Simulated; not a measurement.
PBE against PBE0 for CH9NSi2 (SMILES C[SiH2][SiH2]N), multiplicity 1. Each level is taken at its own relaxed geometries (where no basis is named, def2-TZVP; DFT functionals carry a dispersion term only where D3 is named).

The structure compared is the lowest at PBE0 among those that both levels reach and that pass the checks made (modes over 15 cm⁻¹, clear bonding, no singlet with degenerate open orbitals and, where defined, T1 under 0.022 for singlets or 0.03 for open shells and <S²> within 0.1 of the pure value). Its geometry at PBE0:

```xyz
13

C      1.6993     1.0911    -0.1597
Si     1.0668    -0.6383     0.2278
Si    -1.2576    -0.6941     0.5355
N     -2.0445    -0.0241    -0.8511
H      2.7859     1.0862    -0.2711
H      1.4437     1.7901     0.6398
H      1.2694     1.4656    -1.0917
H      1.4510    -1.5674    -0.8730
H      1.7109    -1.1368     1.4781
H     -1.5791    -0.0148     1.8332
H     -1.7387    -2.0967     0.6736
H     -1.7675     0.8852    -1.1852
H     -3.0398    -0.1459    -0.9560
```
Charge 0, spin multiplicity 1.

```tsv
quantity	PBE	PBE0	PBE − PBE0
NC[SiH2][SiH3] (C1) above C[SiH2][SiH2]N (C1) (kcal/mol)	29.1	30.0	-0.9
mean C–H bond (Å)	1.099	1.092	+0.007
mean C–Si bond (Å)	1.894	1.882	+0.012
mean N–H bond (Å)	1.018	1.008	+0.010
mean N–Si bond (Å)	1.746	1.729	+0.017
mean Si–H bond (Å)	1.503	1.493	+0.010
mean Si–Si bond (Å)	2.354	2.345	+0.009
highest mode (cm⁻¹)	3557	3685	-128
harmonic zero-point energy (kcal/mol)	58.90	60.69	-1.79
```

Energy differences are electronic, without zero-point terms. The ab initio and DFT runs are restricted. Only some starts were tried; other isomers or loose complexes may lie lower. Modes are matched by rank, not by symmetry. 

PBE0 is itself an approximate functional, so these are differences between two approximations. Differences are taken before rounding.
Bonds are judged by distance (1.2 times the sum of covalent radii, 1.32 for bridging hydrogen, 1.5 where pieces are held stiffly; atoms across a flat four-ring of two O, N, S or halogen bridges, and doubly bridged s-block atoms, are not joined).
